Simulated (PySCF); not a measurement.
## Ionisation energy of Cm⁸⁵⁺ by level of theory

Cm⁸⁵⁺ [Ne] 3s1 (2S) → Cm⁸⁶⁺ [Ne] (1S), as a difference of total energies. All numbers are calculated (PySCF 2.14, the spin-free X2C one-electron Hamiltonian (Gaussian nucleus), in an uncontracted even-tempered set (16 s from 32 bohr⁻², ratio 2.5; 13 p from 42 bohr⁻², ratio 2.5; 4 d from 150 bohr⁻², ratio 2.7; 4 f from 230 bohr⁻², ratio 2.7)). Correlated levels: outer shells: 1s2 frozen; virtual orbitals above 40 to 60 times the deepest correlated orbital energy dropped. The calculations carry no spin-orbit coupling.

```
                method  ionisation energy (eV)
                   UHF                 13565.2
                   LDA                 13569.4
                   PBE                 13579.0
                  PBE0                 13575.6
                r2SCAN                 13564.2
               r2SCANh                 13564.4
                  TPSS                 13573.9
    MP2 (outer shells)                 13566.1
SCS-MP2 (outer shells)                 13565.9
```

Breit and QED terms and the two-electron picture change are absent.

For comparison: 13550 ± 220 eV (theoretical estimate listed by NIST; NIST Atomic Spectra Database, ionization energies).
